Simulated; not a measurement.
# Nudged elastic band run: GaH$_{5}$O

The input (input.yaml):

```yaml
crystal:
  periodic: [false, false, false]
  atoms:
    - { symbol: Ga, position_ang: [0.02419, 0.143944, 0.063237] }
    - { symbol: H, position_ang: [-0.076554, 0.740759, 1.530877] }
    - { symbol: H, position_ang: [1.40426, 0.224342, -0.700044] }
    - { symbol: H, position_ang: [-1.314012, -0.01077, -0.776253] }
    - { symbol: O, position_ang: [0.076356, -1.973449, 0.716183] }
    - { symbol: H, position_ang: [-0.610434, -2.538289, 0.38768] }
    - { symbol: H, position_ang: [0.168595, -2.134336, 1.645921] }
basis:
  gaussian: { orbitals: def2-SVP }
hamiltonian:
  xc: hf
neb:
  order_check: false
  images: 9
  f_tol: 0.05
  max_iterations: 60
  final_atoms:
    - { symbol: Ga, position_ang: [-0.10371957, -0.24494111, -1.12342685] }
    - { symbol: H, position_ang: [0.57442321, -1.28504143, 3.66322427] }
    - { symbol: H, position_ang: [1.10816149, 0.73917026, -1.16552661] }
    - { symbol: H, position_ang: [-1.18861077, -0.45083843, -2.24159605] }
    - { symbol: O, position_ang: [-0.23905264, -1.22100228, 0.35790714] }
    - { symbol: H, position_ang: [-0.94160425, -1.84403698, 0.45267083] }
    - { symbol: H, position_ang: [0.46280353, -1.24110902, 2.92434828] }
  initial_path:
    images:
      - { positions_ang: [[0.02419, 0.143944, 0.063237], [-0.076554, 0.740759, 1.530877], [1.40426, 0.224342, -0.700044], [-1.314012, -0.01077, -0.776253], [0.076356, -1.973449, 0.716183], [-0.610434, -2.538289, 0.38768], [0.168595, -2.134336, 1.645921]] }
      - { positions_ang: [[0.0194091, 0.11498165, 0.0502612], [-0.05913285, 0.59310489, 1.60836713], [1.39454041, 0.17817331, -0.71881357], [-1.32390676, -0.00821168, -0.77687585], [0.07808786, -1.9750546, 0.70502191], [-0.58166628, -2.54371864, 0.31979162], [0.14506951, -1.90707393, 1.67984856]] }
      - { positions_ang: [[0.01462821, 0.08601931, 0.03728541], [-0.0417117, 0.44545078, 1.68585725], [1.38482082, 0.13200462, -0.73758314], [-1.33380152, -0.00565336, -0.77749871], [0.07981972, -1.97666019, 0.69386082], [-0.55289855, -2.54914829, 0.25190324], [0.12154403, -1.67981187, 1.71377612]] }
      - { positions_ang: [[0.00984731, 0.05705696, 0.02430961], [-0.02429056, 0.29779666, 1.76334738], [1.37510123, 0.08583594, -0.75635271], [-1.34369628, -0.00309504, -0.77812156], [0.08155158, -1.97826579, 0.68269974], [-0.52413083, -2.55457793, 0.18401486], [0.09801854, -1.4525498, 1.74770369]] }
      - { positions_ang: [[0.00506641, 0.02809461, 0.01133381], [-0.00686941, 0.15014255, 1.84083751], [1.36538164, 0.03966725, -0.77512229], [-1.35359104, -0.00053672, -0.77874441], [0.08328344, -1.97987139, 0.67153865], [-0.4953631, -2.56000757, 0.11612648], [0.07449306, -1.22528773, 1.78163125]] }
      - { positions_ang: [[0.00028551, -0.00086773, -0.00164198], [0.01055174, 0.00248844, 1.91832764], [1.35566205, -0.00650144, -0.79389186], [-1.3634858, 0.0020216, -0.77936727], [0.0850153, -1.98147698, 0.66037756], [-0.46659538, -2.56543722, 0.0482381], [0.05096757, -0.99802566, 1.81555881]] }
      - { positions_ang: [[-0.0205155, -0.04968241, -0.22599896], [0.12332603, -0.25501754, 2.26730696], [1.30616194, 0.1426329, -0.86821881], [-1.32851079, -0.0885504, -1.07181302], [0.02020172, -1.82938204, 0.59988348], [-0.56159715, -2.42115717, 0.12912464], [0.13333476, -1.04664234, 2.03731671]] }
      - { positions_ang: [[-0.04131652, -0.09849709, -0.45035593], [0.23610033, -0.51252351, 2.61628629], [1.25666182, 0.29176724, -0.94254576], [-1.29353579, -0.17912241, -1.36425878], [-0.04461187, -1.6772871, 0.53938939], [-0.65659893, -2.27687712, 0.21001119], [0.21570195, -1.09525901, 2.2590746]] }
      - { positions_ang: [[-0.06211754, -0.14731176, -0.6747129], [0.34887462, -0.77002948, 2.96526562], [1.20716171, 0.44090158, -1.01687271], [-1.25856078, -0.26969442, -1.65670453], [-0.10942546, -1.52519216, 0.47889531], [-0.7516007, -2.13259707, 0.29089774], [0.29806915, -1.14387568, 2.48083249]] }
      - { positions_ang: [[-0.08291855, -0.19612644, -0.89906988], [0.46164892, -1.02753546, 3.31424494], [1.1576616, 0.59003592, -1.09119966], [-1.22358578, -0.36026643, -1.94915029], [-0.17423905, -1.37309722, 0.41840122], [-0.84660248, -1.98831703, 0.37178429], [0.38043634, -1.19249235, 2.70259038]] }
      - { positions_ang: [[-0.10371957, -0.24494111, -1.12342685], [0.57442321, -1.28504143, 3.66322427], [1.10816149, 0.73917026, -1.16552661], [-1.18861077, -0.45083843, -2.24159605], [-0.23905264, -1.22100228, 0.35790714], [-0.94160425, -1.84403698, 0.45267083], [0.46280353, -1.24110902, 2.92434828]] }
```

Launched with:

```bash
$ dft run input.yaml --threads 1 --pin off --max-ram 2048MiB --backend cpu --events-out ev --progress --plain --runs-dir out
```

Output, in part (warnings, iteration lines, the closing report on the highest movable image, with atoms numbered from 0):

```
NEB end point (image 0): max|allowed force component| = 2.364e-2 eV/Å (the criterion of neb.relax_end_points is 1.000e-2)
NEB end point (image 10): max|allowed force component| = 2.099e-2 eV/Å (the criterion of neb.relax_end_points is 1.000e-2)
NEB iter   1: max|band force component| = 6.508e0 eV/Å  barrier→ = 2.8884 eV  barrier← = 2.6158 eV  Δτ_max = 0.2000 Å  (282 SCF iters)
NEB iter   2: max|band force component| = 2.669e0 eV/Å  barrier→ = 1.9552 eV  barrier← = 1.6827 eV  Δτ_max = 0.2000 Å  (243 SCF iters)
NEB iter   3: max|band force component| = 5.244e0 eV/Å  barrier→ = 2.0188 eV  barrier← = 1.7462 eV  Δτ_max = 0.1012 Å  (238 SCF iters)
NEB iter   4: max|band force component| = 2.367e0 eV/Å  barrier→ = 1.7649 eV  barrier← = 1.4923 eV  Δτ_max = 0.1997 Å  (207 SCF iters)
NEB iter   5: max|band force component| = 2.239e0 eV/Å  barrier→ = 1.8592 eV  barrier← = 1.5867 eV  Δτ_max = 0.1000 Å  (225 SCF iters)
NEB iter   6: max|band force component| = 1.697e0 eV/Å  barrier→ = 1.8230 eV  barrier← = 1.5504 eV  Δτ_max = 0.1016 Å  (215 SCF iters)
NEB iter   7: max|band force component| = 1.599e0 eV/Å  barrier→ = 1.6718 eV  barrier← = 1.3993 eV  Δτ_max = 0.1006 Å  (211 SCF iters)
NEB iter   8: max|band force component| = 1.708e0 eV/Å  barrier→ = 1.4924 eV  barrier← = 1.2198 eV  Δτ_max = 0.0500 Å  (212 SCF iters)
NEB iter   9: max|band force component| = 6.179e-1 eV/Å  barrier→ = 1.3199 eV  barrier← = 1.0473 eV  Δτ_max = 0.1009 Å  (205 SCF iters)
NEB iter  10: max|band force component| = 7.325e-1 eV/Å  barrier→ = 1.1334 eV  barrier← = 0.8608 eV  Δτ_max = 0.0506 Å  (217 SCF iters)
NEB iter  11: max|band force component| = 1.364e0 eV/Å  barrier→ = 1.0872 eV  barrier← = 0.8146 eV  Δτ_max = 0.0252 Å  (202 SCF iters)
NEB iter  12: max|band force component| = 7.410e-1 eV/Å  barrier→ = 1.0723 eV  barrier← = 0.7997 eV  Δτ_max = 0.0503 Å  (205 SCF iters)
NEB iter  13: max|band force component| = 2.266e0 eV/Å  barrier→ = 1.1015 eV  barrier← = 0.8289 eV  CI = image 2  Δτ_max = 0.1017 Å  (203 SCF iters)
NEB iter  14: max|band force component| = 1.668e0 eV/Å  barrier→ = 1.4459 eV  barrier← = 1.1733 eV  CI = image 2  Δτ_max = 0.1994 Å  (214 SCF iters)
NEB iter  15: max|band force component| = 1.390e0 eV/Å  barrier→ = 1.8332 eV  barrier← = 1.5606 eV  CI = image 2  Δτ_max = 0.0980 Å  (221 SCF iters)
NEB iter  16: max|band force component| = 5.125e-1 eV/Å  barrier→ = 1.6810 eV  barrier← = 1.4084 eV  CI = image 2  Δτ_max = 0.0638 Å  (205 SCF iters)
NEB iter  17: max|band force component| = 1.407e-1 eV/Å  barrier→ = 1.6495 eV  barrier← = 1.3770 eV  CI = image 2  Δτ_max = 0.0410 Å  (204 SCF iters)
NEB iter  18: max|band force component| = 9.439e-2 eV/Å  barrier→ = 1.6447 eV  barrier← = 1.3721 eV  CI = image 2  Δτ_max = 0.1075 Å  (204 SCF iters)
NEB iter  19: max|band force component| = 3.089e-1 eV/Å  barrier→ = 1.6429 eV  barrier← = 1.3703 eV  CI = image 2  Δτ_max = 0.0483 Å  (202 SCF iters)
NEB iter  20: max|band force component| = 7.218e-2 eV/Å  barrier→ = 1.6429 eV  barrier← = 1.3703 eV  CI = image 2  Δτ_max = 0.0158 Å  (210 SCF iters)
NEB iter  21: max|band force component| = 3.993e-2 eV/Å  barrier→ = 1.6422 eV  barrier← = 1.3697 eV  CI = image 2  Δτ_max = 0.0000 Å  (443 SCF iters)
Total energy: -54440.17555107 eV, -2000.6395506255 hartree
Atom 0 at     0.041231    -0.202782    -0.148780 Å, force     0.005692     0.006841    -0.024573 eV/Å
Atom 1 at    -0.012587    -0.096049     1.706085 Å, force    -0.019082    -0.031088     0.002784 eV/Å
Atom 2 at     1.429664     0.308080    -0.645571 Å, force    -0.012224    -0.001157     0.005329 eV/Å
Atom 3 at    -1.382850     0.131442    -0.710875 Å, force     0.016770    -0.003043     0.013105 eV/Å
Atom 4 at     0.138156    -1.989730     0.622640 Å, force    -0.014228    -0.009450     0.002998 eV/Å
Atom 5 at    -0.554938    -2.629466     0.539017 Å, force    -0.002055    -0.006193    -0.002726 eV/Å
Atom 6 at     0.013726    -1.069294     1.505085 Å, force     0.025128     0.044089     0.003083 eV/Å
Dipole moment:    -0.269982    -0.149506    -0.045728 e Å
```

The run converged. Neighbouring images differ by up to 1.4 eV, so the band resolves the path poorly. A vibrational analysis at the climbing image gives one clearly imaginary mode, 1793i cm⁻¹: a first-order saddle point. The orbitals stay closed-shell, which can raise the energy where a bond breaks towards radicals; this wasn't checked here.

Final band (atoms are numbered from 1 in the order of the input):

```json
{"image": "0", "path coordinate (Å)": "0.00", "energy (kcal/mol)": "0.0", "Ga1–H2 (Å)": "1.59", "O5–H7 (Å)": "0.95", "H2–H7 (Å)": "2.89"}
{"image": "1", "path coordinate (Å)": "0.76", "energy (kcal/mol)": "5.2", "Ga1–H2 (Å)": "1.61", "O5–H7 (Å)": "0.95", "H2–H7 (Å)": "1.91"}
{"image": "2", "path coordinate (Å)": "1.52", "energy (kcal/mol)": "37.9", "Ga1–H2 (Å)": "1.86", "O5–H7 (Å)": "1.28", "H2–H7 (Å)": "0.99"}
{"image": "3", "path coordinate (Å)": "2.15", "energy (kcal/mol)": "14.3", "Ga1–H2 (Å)": "2.27", "O5–H7 (Å)": "1.98", "H2–H7 (Å)": "0.76"}
{"image": "4", "path coordinate (Å)": "2.78", "energy (kcal/mol)": "7.7", "Ga1–H2 (Å)": "2.75", "O5–H7 (Å)": "2.58", "H2–H7 (Å)": "0.75"}
{"image": "5", "path coordinate (Å)": "3.41", "energy (kcal/mol)": "6.9", "Ga1–H2 (Å)": "3.29", "O5–H7 (Å)": "3.02", "H2–H7 (Å)": "0.75"}
{"image": "6", "path coordinate (Å)": "4.04", "energy (kcal/mol)": "6.8", "Ga1–H2 (Å)": "3.74", "O5–H7 (Å)": "2.88", "H2–H7 (Å)": "0.75"}
{"image": "7", "path coordinate (Å)": "4.67", "energy (kcal/mol)": "6.6", "Ga1–H2 (Å)": "4.15", "O5–H7 (Å)": "2.76", "H2–H7 (Å)": "0.75"}
{"image": "8", "path coordinate (Å)": "5.31", "energy (kcal/mol)": "6.4", "Ga1–H2 (Å)": "4.51", "O5–H7 (Å)": "2.71", "H2–H7 (Å)": "0.75"}
{"image": "9", "path coordinate (Å)": "5.94", "energy (kcal/mol)": "6.3", "Ga1–H2 (Å)": "4.76", "O5–H7 (Å)": "2.67", "H2–H7 (Å)": "0.75"}
{"image": "10", "path coordinate (Å)": "6.57", "energy (kcal/mol)": "6.3", "Ga1–H2 (Å)": "4.95", "O5–H7 (Å)": "2.66", "H2–H7 (Å)": "0.75"}
```

Run time: 91 s on 1 thread of AMD EPYC 9R45 96-Core Processor (Zen 5), on a shared host, peak memory 0.14 GiB.
